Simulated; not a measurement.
Species: Rn II. Configuration: [Hg] 6p5. Method: Dirac Kohn-Sham, PBE, spin-unpolarised, spherical densities, point nucleus; open shells fill j = l - 1/2 first; computed with a radial shooting solver on a logarithmic mesh with Libxc functionals.

Radial electron density D(r) = 4 pi r^2 rho(r):

r (bohr)  D(r) (e/bohr)
0.001113          18.90
0.001533          28.91
0.002129          43.45
0.002931          62.21
0.004037          84.60
0.005604          107.8
0.007717          124.5
0.01071           128.7
0.01475           120.3
0.02048           113.7
0.0282            128.6
0.03884           157.1
0.05392           158.6
0.07425           133.2
0.1031            142.8
0.142             152.3
0.1955            103.8
0.2714            98.94
0.3737            100.6
0.5188            51.20
0.7144            31.94
0.9839            22.54
1.366             10.51
1.881             5.620
2.611             2.604
3.596            0.6573
4.991           0.06844
6.874          0.002409

D(r) has 4 maxima, at r = 0.00997, 0.0463, 0.129, 0.326 bohr, and minima at 0.0198, 0.0824, 0.231 bohr, inside which lie 2.04, 11.02, 30.04 electrons.

Timing: the calculation behind this took 0.21 s on one thread (processor not recorded).
